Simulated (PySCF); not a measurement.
Species: C2H8BFSi.
Atom-mapped SMILES: `[BH2:1][C@H:2]([SiH3:3])[CH2:4][F:5]` (hydrogens: H6, H7 on B1; H8 on C2; H9, H10, H11 on Si3; H12, H13 on C4)

Jobs on this species (13 atoms, 48 electrons) with PySCF (density fitting). Hardware of each: an Arm Neoverse V1 with one thread, no GPU (shared host). Other jobs ran on the host; a repeat could differ by tens of per cent or more. Peak memory is the resident size of the whole Python process, interpreter and libraries included.

| level and settings | work | basis functions | SCF cycles | wall time | peak memory |
| --- | --- | --- | --- | --- | --- |
| delta-SCF UKS HF, pcX-2 on the ionised atom, pcseg-1 elsewhere, spin-free X2C | ΔSCF core ionisation, 6 holes | 156 | ? | ? | ? |
| delta-SCF UKS SCAN, def2-TZVP on the ionised atom, pcseg-1 elsewhere, spin-free X2C | ΔSCF core ionisation, 6 holes | 133 | ? | ? | ? |
| delta-SCF UKS SCAN, pcX-1 on the ionised atom, pcseg-1 elsewhere, spin-free X2C | ΔSCF core ionisation, 6 holes | 136 | 93 | 29 s | 0.52 GiB |
| delta-SCF UKS B3LYP, pcX-2 on the ionised atom, pcseg-1 elsewhere, spin-free X2C | ΔSCF core ionisation, 6 holes | 156 | 84 | 40 s | 0.65 GiB |
| delta-SCF UKS PBE, pcX-2 on the ionised atom, pcseg-1 elsewhere, spin-free X2C | ΔSCF core ionisation, 6 holes | 156 | 91 | 21 s | 0.54 GiB |
| PBE0-D3(BJ)/def2-SVP, grid level 1 | geometry optimisation from a GFN2-xTB start shaken at random | 114 | 79 | 54 s | 0.49 GiB |
| delta-SCF UKS SCAN, pcX-2 on the ionised atom, pcseg-1 elsewhere, non-relativistic | ΔSCF core ionisation, 6 holes | 156 | 93 | 36 s | 0.52 GiB |
| delta-SCF UKS PBE0, pcX-2 on the ionised atom, pcseg-1 elsewhere, spin-free X2C | ΔSCF core ionisation, 6 holes | 156 | 83 | 37 s | 0.65 GiB |
| delta-SCF UKS SCAN, pcX-2 on the ionised atom, pcseg-1 elsewhere, spin-free X2C | ΔSCF core ionisation, 6 holes | 156 | 92 | 37 s | 0.58 GiB |

Problem. Fill in the missing figures.

Solution. 
- delta-SCF UKS HF, pcX-2 on the ionised atom, pcseg-1 elsewhere, spin-free X2C; ΔSCF core ionisation, 6 holes: 21 s, 0.52 GiB, 84 SCF cycles
- delta-SCF UKS SCAN, def2-TZVP on the ionised atom, pcseg-1 elsewhere, spin-free X2C; ΔSCF core ionisation, 6 holes: 33 s, 0.52 GiB, 91 SCF cycles

Problem. What do all jobs in the table cost together?

Solution. About 5.1 min; the longest takes about 18 % of that, and about 2.6 times as long as the shortest.
